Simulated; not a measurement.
RhCl tetraazaporphyrin (C₁₆H₈ClN₈Rh) was relaxed with PBE-D4 (def2-SVP) in these states: neutral singlet, neutral triplet. The geometries follow in no particular order.

In the def2 sets Rh takes a core potential; there is no spin–orbit coupling. Single mean-field runs in def2-SVP are fitted with def2-universal-jkfit.

A:

```xyz
34

C    -3.967   -0.189    1.462
C    -4.203   -0.480    0.144
C    -2.917   -0.437   -0.547
N    -2.753   -0.684   -1.844
C    -1.579   -0.633   -2.470
C    -1.394   -0.892   -3.895
C    -0.057   -0.759   -4.163
C     0.606   -0.415   -2.908
N     1.916   -0.220   -2.780
C     2.513    0.103   -1.635
C     3.948    0.330   -1.490
C     4.183    0.620   -0.172
C     2.897    0.577    0.519
N     2.737    0.794    1.823
C     1.561    0.764    2.444
C     1.377    1.009    3.872
C     0.041    0.877    4.140
C    -0.624    0.547    2.882
N    -1.931    0.331    2.759
C    -2.532    0.038    1.608
N    -1.940   -0.097    0.368
N     0.326    0.512    1.882
N     1.914    0.286   -0.405
N    -0.352   -0.327   -1.918
H    -4.676   -0.119    2.294
H    -5.150   -0.704   -0.359
H    -2.217   -1.137   -4.575
H     0.474   -0.869   -5.115
H     4.655    0.270   -2.324
H     5.129    0.855    0.329
H     2.201    1.256    4.551
H    -0.491    0.990    5.091
Rh   -0.001    0.006   -0.001
Cl    0.306   -2.204    0.434
```

B:

```xyz
34

C    -3.448    1.835   -1.577
C    -2.533    2.213   -2.535
C    -1.245    1.666   -2.147
N    -0.124    1.822   -2.851
C     1.051    1.312   -2.492
C     2.303    1.541   -3.218
C     3.294    0.907   -2.521
C     2.668    0.276   -1.356
N     3.336   -0.393   -0.421
C     2.769   -0.902    0.673
C     3.490   -1.637    1.696
C     2.576   -2.016    2.654
C     1.277   -1.518    2.236
N     0.148   -1.709    2.919
C    -1.038   -1.255    2.526
C    -2.271   -1.393    3.306
C    -3.262   -0.760    2.610
C    -2.656   -0.222    1.389
N    -3.313    0.502    0.487
C    -2.738    1.048   -0.585
N    -1.407    0.971   -0.960
N    -1.322   -0.561    1.372
N     1.434   -0.846    1.036
N     1.316    0.530   -1.391
H    -4.521    2.050   -1.524
H    -2.688    2.807   -3.443
H     2.369    2.136   -4.135
H     4.368    0.858   -2.731
H     4.568   -1.833    1.655
H     2.735   -2.590    3.573
H    -2.320   -1.907    4.273
H    -4.319   -0.629    2.869
Rh   -0.027   -0.124   -0.075
Cl   -0.471   -2.179   -1.312
```

Judge from the bond lengths which geometry belongs to which state (an estimate).

A is the neutral singlet (Rh33–Cl34 2.273 Å, N22–Rh33 1.977 Å, N24–Rh33 1.977 Å); B is the neutral triplet (Rh33–Cl34 2.439 Å, N22–Rh33 1.990 Å, N24–Rh33 1.990 Å).

At PBE0-D4/def2-TZVP a singlet lies 0.93 eV below the neutral triplet.

Run times: of two timed runs behind this (PBE-D4/def2-SVP relaxation; inputs of 34 atoms), the shorter took 40 s of wall time and the longer 79 s, on one NVIDIA H100 GPU, with 2 threads of AMD EPYC 7R13. Launch command: `dft run in.yaml --threads 2 --pin off --events-out ev --progress --plain --max-ram 32768MiB --backend cuda --devices 0, --max-vram 18GiB`. The hosts and some GPUs were shared, so the times are rough. The program was a development build.
